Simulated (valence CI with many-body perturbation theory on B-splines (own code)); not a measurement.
**Level structure of Hs XCIV**

Method: valence CI with perturbative core correlation (CI+MBPT): five valence electrons over a frozen Dirac-Fock core [Ne], a basis of 9 s, 9 p, 8 d, 6 f, 3 g, 1 h functions for each j, with the one-electron correlation potential Σ1, the two-electron term Σ2, the three-electron term Σ3, Breit, model QED; selected CI, second order for the rest (own B-spline code, finite nucleus).

No measured spectrum was set against this ion. As an estimate, large intervals hold to a few tenths of a per cent, small ones and those within an open d or f shell to about a per cent. Among the levels kept, up to 620 cm⁻¹ of a level comes from second order outside the variational space, and about a tenth of that is noise between levels of different J, which matters for small intervals.

Levels 1 to 45 of 53, with energies above the lowest level, (3s^2 3p1/2^2 3p3/2) J=3/2. "Leading %" is the weight of the configuration and term that name the level; weights of strongly mixed levels are sums over their largest components and can fall short. In the jj column 3d3/2^4 stands for four electrons in 3d with j = 3/2. Lifetimes count E1, E2, E3, M1 and M2 decay at the calculated energies, and are blank where another channel may lead or the interval is too uncertain; long ones can be off by a factor of two.

```
No.  Configuration  Term    J  E (eV)  Leading %  Lifetime   Second component                      Leading jj
  1         3s²3p³   ²P°  3/2     0.0         50              28 % 3s²3p³ ²D°      3s^2 3p1/2^2 3p3/2 (100 %)
  2       3s²3p²3d    ²D  3/2   377.1         44   32.0 ps   32 % 3s²3p²3d ⁴F      3s^2 3p1/2^2 3d3/2 (100 %)
  3       3s²3p²3d    ²D  5/2   861.3         37    398 fs   18 % 3s²3p²3d ⁴D      3s^2 3p1/2^2 3d5/2 (100 %)
  4         3s²3p³   ⁴S°  3/2  2403.2         55   8.55 ps    44 % 3s²3p³ ²D°      3s^2 3p1/2 3p3/2^2 (100 %)
  5         3s²3p³   ²D°  5/2  2419.1        100   13.0 ps                         3s^2 3p1/2 3p3/2^2 (100 %)
  6         3s²3p³   ²P°  1/2  2445.6        100   13.6 ps                         3s^2 3p1/2 3p3/2^2 (100 %)
  7          3s3p⁴    ⁴P  5/2  2730.6         62   89.2 fs      30 % 3s3p⁴ ²D       3s 3p1/2^2 3p3/2^2 (91 %)
  8       3s²3p²3d    ⁴F  3/2  2760.9         25    111 fs   20 % 3s²3p²3d ²P   3s^2 3p1/2 3p3/2 3d3/2 (65 %)
  9       3s²3p²3d    ⁴F  5/2  2771.7         47   8.85 ps   41 % 3s²3p²3d ²F   3s^2 3p1/2 3p3/2 3d3/2 (97 %)
 10       3s²3p²3d    ⁴D  1/2  2774.2         43    100 fs      25 % 3s3p⁴ ²S   3s^2 3p1/2 3p3/2 3d3/2 (62 %)
 11       3s²3p²3d    ⁴D  1/2  2782.7         37    216 fs      26 % 3s3p⁴ ²S   3s^2 3p1/2 3p3/2 3d3/2 (61 %)
 12       3s²3p²3d    ²D  3/2  2784.5         23   76.8 fs   22 % 3s²3p²3d ⁴D   3s^2 3p1/2 3p3/2 3d3/2 (74 %)
 13       3s²3p²3d    ²G  7/2  2789.0         58   61.7 ps   25 % 3s²3p²3d ²F  3s^2 3p1/2 3p3/2 3d3/2 (100 %)
 14       3s²3p²3d    ²D  5/2  2846.3         37   8.30 fs   24 % 3s²3p²3d ²F   3s^2 3p1/2 3p3/2 3d3/2 (95 %)
 15       3s²3p²3d    ²P  1/2  2872.1         31   5.49 fs   24 % 3s²3p²3d ⁴P   3s^2 3p1/2 3p3/2 3d3/2 (77 %)
 16       3s²3p²3d    ²D  3/2  2880.5         22   3.65 fs      21 % 3s3p⁴ ²P   3s^2 3p1/2 3p3/2 3d3/2 (61 %)
 17        3s3p³3d   ⁴D°  5/2  3102.4         28   2.03 ps   15 % 3s3p³3d ⁶D°   3s 3p1/2^2 3p3/2 3d3/2 (97 %)
 18        3s3p³3d   ⁴D°  3/2  3104.8         29    408 fs   17 % 3s3p³3d ⁶D°   3s 3p1/2^2 3p3/2 3d3/2 (96 %)
 19        3s3p³3d   ⁴P°  1/2  3110.7         47   1.99 ps   23 % 3s3p³3d ⁶D°   3s 3p1/2^2 3p3/2 3d3/2 (99 %)
 20        3s3p³3d   ²F°  7/2  3121.1         28   3.16 ps   21 % 3s3p³3d ⁴F°   3s 3p1/2^2 3p3/2 3d3/2 (99 %)
 21        3s3p³3d   ²D°  3/2  3143.9         19   76.5 fs   11 % 3s3p³3d ⁴D°   3s 3p1/2^2 3p3/2 3d3/2 (79 %)
 22       3s²3p3d²   ⁴G°  5/2  3144.6         32    162 fs  24 % 3s²3p3d² ²F°       3s^2 3p1/2 3d3/2^2 (65 %)
 23        3s3p³3d   ⁴D°  1/2  3165.2         27   29.7 fs   25 % 3s3p³3d ²P°   3s 3p1/2^2 3p3/2 3d3/2 (77 %)
 24        3s3p³3d   ²F°  5/2  3190.5         20   7.20 fs  16 % 3s²3p3d² ⁴G°   3s 3p1/2^2 3p3/2 3d3/2 (67 %)
 25       3s²3p²3d    ⁴D  7/2  3233.9         48   13.4 ps   36 % 3s²3p²3d ⁴F  3s^2 3p1/2 3p3/2 3d5/2 (100 %)
 26       3s²3p²3d    ²G  9/2  3252.1         66    118 ps   34 % 3s²3p²3d ⁴F  3s^2 3p1/2 3p3/2 3d5/2 (100 %)
 27       3s²3p3d²   ²P°  1/2  3254.1         39   5.71 fs  27 % 3s²3p3d² ⁴D°       3s^2 3p1/2 3d3/2^2 (77 %)
 28       3s²3p²3d    ²P  3/2  3256.7         48    476 fs   22 % 3s²3p²3d ⁴P  3s^2 3p1/2 3p3/2 3d5/2 (100 %)
 29       3s²3p²3d    ²F  5/2  3262.4         41    550 fs   24 % 3s²3p²3d ²D  3s^2 3p1/2 3p3/2 3d5/2 (100 %)
 30       3s²3p3d²   ²D°  3/2  3265.1         33   3.72 fs  24 % 3s²3p3d² ⁴F°       3s^2 3p1/2 3d3/2^2 (76 %)
 31       3s²3p²3d    ⁴P  5/2  3285.7         42    202 fs   38 % 3s²3p²3d ²D   3s^2 3p1/2 3p3/2 3d5/2 (99 %)
 32       3s²3p²3d    ²F  7/2  3292.8         70    235 fs   17 % 3s²3p²3d ⁴F  3s^2 3p1/2 3p3/2 3d5/2 (100 %)
 33       3s²3p²3d    ²D  3/2  3308.0         59    331 fs   23 % 3s²3p²3d ²P  3s^2 3p1/2 3p3/2 3d5/2 (100 %)
 34       3s²3p²3d    ²P  1/2  3311.2         54    266 fs   39 % 3s²3p²3d ²S   3s^2 3p1/2 3p3/2 3d5/2 (99 %)
 35       3s3p²3d²    ⁴F  3/2  3491.4         44   4.77 ps   22 % 3s3p²3d² ⁶G      3s 3p1/2^2 3d3/2^2 (100 %)
 36       3s3p²3d²    ⁴F  5/2  3508.7         21   3.03 ps   11 % 3s3p²3d² ²F      3s 3p1/2^2 3d3/2^2 (100 %)
 37       3s3p²3d²    ⁴P  1/2  3545.3         42   3.93 ps   18 % 3s3p²3d² ²P       3s 3p1/2^2 3d3/2^2 (99 %)
 38        3s3p³3d   ⁴F°  9/2  3560.3         52   8.98 ps   24 % 3s3p³3d ⁶D°   3s 3p1/2^2 3p3/2 3d5/2 (99 %)
 39        3s3p³3d   ²D°  5/2  3590.6         29   98.7 fs   21 % 3s3p³3d ⁴D°   3s 3p1/2^2 3p3/2 3d5/2 (96 %)
 40        3s3p³3d   ⁴D°  7/2  3601.7         33    245 fs   18 % 3s3p³3d ²F°   3s 3p1/2^2 3p3/2 3d5/2 (94 %)
 41        3s3p³3d   ²D°  3/2  3609.6         35    124 fs   15 % 3s3p³3d ⁴D°   3s 3p1/2^2 3p3/2 3d5/2 (92 %)
 42        3s3p³3d   ²F°  7/2  3620.4         24   35.4 fs   16 % 3s3p³3d ⁴D°   3s 3p1/2^2 3p3/2 3d5/2 (74 %)
 43       3s²3p3d²   ⁴F°  5/2  3633.7         26    259 fs  16 % 3s²3p3d² ⁴D°   3s^2 3p1/2 3d3/2 3d5/2 (77 %)
 44       3s²3p3d²   ⁴G°  7/2  3635.5         43    159 fs  14 % 3s²3p3d² ²G°   3s^2 3p1/2 3d3/2 3d5/2 (89 %)
 45        3s3p³3d   ²P°  1/2  3644.4         31    322 fs   18 % 3s3p³3d ⁴D°   3s 3p1/2^2 3p3/2 3d5/2 (77 %)
```

The ionisation energy to 3s²3p² ³P0 of the next ion comes out as 14819 eV (NIST: 14800 ± 400 eV (theoretical)). All 53 levels together are meant to be complete up to 3792.9 eV.

Cost: the run behind this took 2.8 min (wall time) on one thread of Arm Neoverse V1. The host was shared with other jobs, which can slow a run.
